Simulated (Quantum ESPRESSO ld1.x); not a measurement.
Results of a calculation; reference values are marked as such.
All-electron atom: Ra II in [Rn] 7s1 (the NIST ground configuration). Code: ld1.x of Quantum ESPRESSO 7.5. Model: non-relativistic Kohn-Sham, revPBE, spin-unpolarised, spherical densities, point nucleus; relativity is left out, which matters for an element this heavy.

Normalised radial functions P(r) = r R(r), r in bohr:

| r | 5p | 7s |
|---|---|---|
| 0.00287 | 0.0119 | 0.0223 |
| 0.003953 | 0.0216 | 0.0277 |
| 0.005487 | 0.0388 | 0.0329 |
| 0.007557 | 0.0670 | 0.0362 |
| 0.01049 | 0.1129 | 0.0351 |
| 0.01445 | 0.1781 | 0.0264 |
| 0.02005 | 0.2620 | 0.0068 |
| 0.02762 | 0.3384 | -0.0219 |
| 0.03803 | 0.3576 | -0.0501 |
| 0.0528 | 0.2385 | -0.0571 |
| 0.07271 | -0.0535 | -0.0212 |
| 0.1009 | -0.4092 | 0.0486 |
| 0.139 | -0.4794 | 0.0827 |
| 0.1914 | -0.0210 | 0.0152 |
| 0.2657 | 0.6322 | -0.1001 |
| 0.3659 | 0.5905 | -0.0831 |
| 0.508 | -0.3587 | 0.0912 |
| 0.6995 | -1.2070 | 0.1648 |
| 0.9634 | -1.1547 | -0.0235 |
| 1.337 | -0.5485 | -0.2540 |
| 1.842 | -0.1390 | -0.1879 |
| 2.557 | -0.0157 | 0.1705 |
| 3.521 | -0.0007 | 0.4812 |
| 4.887 | 0.0000 | 0.5155 |
| 6.731 | 0.0000 | 0.3057 |
| 9.269 | 0.0000 | 0.0999 |
| 12.87 | 0.0000 | 0.0139 |

5p: eigenvalue -156.29 eV, 3 radial nodes at r = 0.0693, 0.193, 0.457 bohr, <r> = 0.863 bohr, 90 % of the charge inside 1.23 bohr. 7s: eigenvalue -6.869 eV, 6 radial nodes at r = 0.0218, 0.0809, 0.199, 0.434, 0.937, 2.22 bohr, <r> = 4.77 bohr, 90 % of the charge inside 6.83 bohr.

Timing: the calculation behind this took 0.61 s of wall time on one thread (processor not recorded).
